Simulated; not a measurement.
Results of a calculation; reference values are marked as such.
Question: Coherent X-ray form factor from a spherical all-electron density. Level of theory: scalar-relativistic Kohn-Sham, BLYP, spin-unpolarised, spherical densities, finite nucleus; Fermi nuclear charge, rms radius of each element as measured or else 0.836 A^(1/3) + 0.57 fm (a radial shooting solver on a logarithmic mesh with Libxc functionals).

sin(theta)/lambda (1/angstrom)  f0 (electrons)
0.05                                   105.499
0.1                                    101.668
0.15                                    96.764
0.2                                     91.645
0.25                                    86.653
0.3                                     81.885
0.4                                     73.141
0.5                                     65.567
0.6                                     59.169
0.8                                     49.303
1                                       42.218
1.25                                    35.760
1.5                                     30.774
2                                       22.926

The species is in the configuration that NIST lists as its ground one. Which atom or ion scatters so?

Answer: Neutral bohrium, [Rn] 5f14 6d5 7s2. Extrapolating in s^2 from the first two rows gives f0(0) = 106.8, near the electron count 107; among species with that count, the fall with angle is slower the higher Z, and the table is that of Z = 107; from so few rows the species is fixed only to a neighbour or two.

Run time: the calculation behind this took 0.22 s of wall time on one thread (processor not recorded).
